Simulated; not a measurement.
Mulliken charges of CH4F2NSi (`[CH2][Si](N)(F)F`) radical from PBE/def2-TZVPP (PBE0-D4/def2-TZVP geometry).

| atom | x (Å) | y (Å) | z (Å) | charge (e) |
| --- | --- | --- | --- | --- |
| C1 | -0.763 | 1.161 | -0.667 | -0.321 |
| Si2 | 0.513 | -0.063 | -0.222 | 0.717 |
| N3 | 0.041 | -1.027 | 1.080 | -0.387 |
| F4 | 0.868 | -0.865 | -1.553 | -0.275 |
| F5 | 1.891 | 0.605 | 0.209 | -0.281 |
| H6 | -1.341 | 1.694 | 0.080 | 0.116 |
| H7 | -0.976 | 1.430 | -1.696 | 0.117 |
| H8 | -0.864 | -1.466 | 1.113 | 0.153 |
| H9 | 0.719 | -1.516 | 1.640 | 0.162 |

Q: By hand: the dipole of these point charges (1 e Å = 4.8032 D).

A: Σ q r = (-0.459, -0.059, 0.252) e Å, of length 0.527 e Å = 2.53 D.

Q: How does the dipole of the full density compare? (Best estimate.)

A: the program gave: (-0.434, -0.105, 0.245) e Å, 2.45 D; the point charges give 1.03 times that, at 6° from its direction.

Point charges leave out the atoms' own dipoles, such as those of lone pairs, and Mulliken's split depends on the basis, so the close match here is no proof of good charges.

Wall times of runs on this molecule (9 atoms): PBE0-D4/def2-TZVPP single point, 2.5 s; PBE0-D4/def2-TZVP relaxation, 25 s; PBE0-D4/def2-TZVP vibrational analysis, 77 s. They ran on 4 threads (processor not recorded). The program was a development build.
